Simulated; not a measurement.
Results of a calculation; reference values are marked as such.
All-electron atom: neutral sulfur in [Ne] 3s2 3p2 3d2 (not the ground configuration).

Level of theory: scalar-relativistic Kohn-Sham, LDA (Slater exchange, Perdew-Wang correlation), spin-polarised, spherical densities, point nucleus; open shells are filled with parallel spins first (a radial shooting solver on a logarithmic mesh with Libxc functionals).

Energy parts (Ry):
total: -794.19555
kinetic: 796.63748
electron-nucleus: -1887.51205
Hartree: 344.59738
exchange-correlation: -47.91836

Orbitals (lengths in bohr, moments of r in powers of bohr; r(max) is where P^2 peaks):
[
 {"orbital": "1s up", "occ.": "1", "eigenvalue (Ry)": "-176.9619", "r(max)": "0.06348"},
 {"orbital": "1s down", "occ.": "1", "eigenvalue (Ry)": "-176.9369", "r(max)": "0.06347"},
 {"orbital": "2s up", "occ.": "1", "eigenvalue (Ry)": "-16.18492", "r(max)": "0.3891"},
 {"orbital": "2s down", "occ.": "1", "eigenvalue (Ry)": "-16.15030", "r(max)": "0.3891"},
 {"orbital": "2p up", "occ.": "3", "eigenvalue (Ry)": "-12.20704", "r(max)": "0.3249"},
 {"orbital": "2p down", "occ.": "3", "eigenvalue (Ry)": "-12.16634", "r(max)": "0.3250"},
 {"orbital": "3s up", "occ.": "1", "eigenvalue (Ry)": "-1.83504", "r(max)": "1.377"},
 {"orbital": "3s down", "occ.": "1", "eigenvalue (Ry)": "-1.62679", "r(max)": "1.373"},
 {"orbital": "3p up", "occ.": "2", "eigenvalue (Ry)": "-1.03141", "r(max)": "1.521"},
 {"orbital": "3p down", "occ.": "0", "eigenvalue (Ry)": "-0.83174", "r(max)": "1.524"},
 {"orbital": "3d up", "occ.": "2", "eigenvalue (Ry)": "-0.08110", "r(max)": "2.448"}
]

The highest occupied level is 3d up at -1.103 eV. The configuration is held as typed, so some empty levels lie below it. Summed over all electrons, <r^2> = 60.82 bohr^2, which gives a Langevin (diamagnetic) susceptibility term of -48.2 x 10^-6 cm^3/mol.

The run behind this took 0.13 s of wall time on one thread (processor not recorded).
